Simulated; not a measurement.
Input for the program:
Input:
```yaml
crystal:
  periodic: [false, false, false]
  atoms:
    - {symbol: N, position_ang: [-0.00000000, -0.00000000, -0.69049269]}
    - {symbol: O, position_ang: [0.00000000, 0.00000000, 0.60418110]}
basis:
  gaussian:
    orbitals: STO-3G
hamiltonian:
  xc: b3lyp
total_charge: -1
```

Q: Give the number of basis functions at the level B3LYP/STO-3G.

A: 10

Q: Estimate the total energy that B3LYP/STO-3G returns for this input, which is run as a closed-shell singlet.

A: -127.8808 Eh. This isn't the ground state: NO⁻ has as many electrons as O₂ and, like it, a triplet ground state.

A gas-phase anion may not be bound at this level; its values then depend on the basis.
